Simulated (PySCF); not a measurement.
Al(H)2(Me)(AsH3) (CH8AlAs), SMILES [AsH3].[CH3][AlH2] (of its parts, which are bonded in the computed structure), neutral, multiplicity 1.

Geometry: ωB97X-D3(BJ)/def2-SVP. The structure was generated by enumeration; whether it is a known compound was not checked.

Method: HF/def2-TZVP run with PySCF.

Symmetry labels are those of the subgroup Cs that the program uses (full group Cs).

Computed valence orbital energies around the gap with their symmetry:
```csv
orbital,symmetry,energy (eV)
HOMO−7,A',-15.03
HOMO−6,A",-14.99
HOMO−5,A',-14.96
HOMO−4,A",-14.20
HOMO−3,A',-14.12
HOMO−2,A',-11.24
HOMO−1,A",-10.75
HOMO,A',-10.53
LUMO,A',2.66
LUMO+1,A',2.88
LUMO+2,A",3.11
LUMO+3,A',3.61
```
